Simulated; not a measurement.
`NC(F)([SiH3])[SiH3]` + `C=CCO` → `C=CCO[SiH3]` + `NC(F)[SiH3]`  (ligand exchange at the Si–C bond)

Gas-phase electronic energies from the program, PBE0-D4/def2-TZVP geometries. CCSD(T)/CBS adds triple-zeta CCSD(T) − MP2 to the extrapolated MP2 energy (def2 sets, frozen cores). DFT in def2-TZVPP. B3LYP here is the variant with VWN-RPA as its local correlation; programs differ in this. Each species was taken in one conformer, which may not be the lowest.

Problem. Is it downhill or uphill in electronic energy at CCSD(T)/CBS, and by how much? (Estimate.)

Solution. Computed: Downhill: ΔE = -1.06 eV.

Problem. What do these levels give: r2SCAN-D4, ωB97M-V, B2PLYP, PBE, r2SCAN, PBE0, B3LYP, MP2/def2-TZVPP, SCS-MP2/def2-TZVPP, HF/def2-QZVPP, SCS-MP2/def2-QZVPP, CCSD/CBS(def2)? (Best estimate.)

Solution. The program gave: r2SCAN-D4 -1.02, ωB97M-V -1.03, B2PLYP -1.12, PBE -0.92, r2SCAN -1.02, PBE0 -1.00, B3LYP -1.12, MP2/def2-TZVPP -1.09, SCS-MP2/def2-TZVPP -1.14, HF/def2-QZVPP -1.38, SCS-MP2/def2-QZVPP -1.14, CCSD/CBS(def2) -1.10 eV.

Largest T1 diagnostic among the species: 0.013.

From PBE to PBE0 (25 % exact exchange), in def2-TZVPP and without D4, ΔE moves by −0.08 eV. In def2-TZVPP, CCSD(T) changes the Hartree–Fock value by +0.29 eV (the triples alone add +0.05 eV) and MP2 changes it by +0.27 eV.

Wall times of runs on species here (10 to 13 atoms): PBE0-D4/def2-TZVPP single point (4 runs), 1.4 to 4.2 s each; PBE0-D4/def2-TZVP vibrational analysis (3 runs), 60 s to 3.1 min each. They ran on 2 to 4 threads of Arm Neoverse V1 or Intel Xeon Platinum 8559C (where recorded). Some hosts were shared with other jobs. The program was a development build.
